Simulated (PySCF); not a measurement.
## Löwdin shares of the frontier orbitals

Compound: [Ti(CH3)Cl3], CH3Cl3Ti (singlet state).
Cartesian coordinates in Å at the PBE0-D3(BJ)/def2-SVP level; atoms count from 1:
```xyz
8
CH3Cl3Ti angstrom
C     -1.0655   -0.0758   -0.0503
Ti     0.9402    0.0628    0.0180
Cl     1.6157   -1.3725   -1.4547
Cl     1.4055    2.1182   -0.4956
Cl     1.4788   -0.4892    2.0436
H     -1.3395   -1.1163    0.1903
H     -1.4918    0.6223    0.6879
H     -1.3870    0.1837   -1.0721
```

Method: TDDFT CAM-B3LYP/def2-SVPD, vertical, gas phase, core orbitals frozen in the response (PySCF).

Frontier orbitals with the atoms that hold most of them (Löwdin shares over 4%, at most four atoms; ? is withheld):

| orbital | ε (eV) | atoms |
| --- | --- | --- |
| HOMO-3 | -11.14 | Cl4 48%, Cl5 22%, Cl3 20%, Ti2 4% |
| HOMO-2 | -11.13 | Cl3 39%, Cl5 38%, Cl4 12%, Ti2 4% |
| HOMO-1 | -10.74 | ? |
| HOMO | ? | C1 46%, Ti2 32%, H7 6%, H8 6% |
| LUMO | -2.18 | Ti2 80%, Cl4 6%, Cl5 6%, Cl3 5% |
| LUMO+1 | -2.17 | Ti2 80%, Cl3 7%, Cl5 6%, Cl4 5% |
| LUMO+2 | -1.64 | Ti2 70%, Cl4 10%, Cl3 9%, Cl5 7% |

Question: Which atoms hold the HOMO-1, and with what shares?

Answer: Cl5 (bonded to Ti) 33%; Cl3 (bonded to Ti) 33%; Cl4 (bonded to Ti) 33%.

Question: What is the HOMO energy, and the HOMO–LUMO gap?

Answer: ε(HOMO) = -10.54 eV; the gap is 8.36 eV (0.3073 hartree).

Within 0.005 eV of a neighbour in this list lie HOMO-3/HOMO-2 and LUMO/LUMO+1 (point group found: C3v); within a degenerate set the shares of single atoms can hang on how the components are chosen.

Question: How does S1 compare with the orbital gap of 8.36 eV?

Answer: S1 is at 3.49 eV (f = 0.0002), 4.87 eV below the gap, made of HOMO→LUMO/LUMO+1 (≥90%). S1/S2 lie within about 0.01 eV of each other. 

For S1 the Löwdin share of titanium is 32% in HOMO and 80% in LUMO+1.

Next come S2 at 3.50 eV (f 0.0002), HOMO→LUMO/LUMO+1 (≥90%); S3 at 4.33 eV (f 0.0011), HOMO→LUMO+2 (60%), HOMO→LUMO+3 (30%); S4 at 4.34 eV (f 0.0011), HOMO→LUMO+3 (61%), HOMO→LUMO+2 (30%); S5 at 4.82 eV (f 0.0036), HOMO-1→LUMO/LUMO+1 (≥87%).

Orbitals of the list HOMO-3 to LUMO+2 that lie within 0.01 eV of each other are written together with a slash and their weights summed (≥ marks a lower bound); for degenerate orbitals outside that list single weights are arbitrary.

Löwdin shares depend on the basis, the more so with diffuse functions.

Hardware: one thread of an Arm Neoverse N1, on a shared host. Cost: 3.8 min of wall time, 0.73 GiB resident at most.
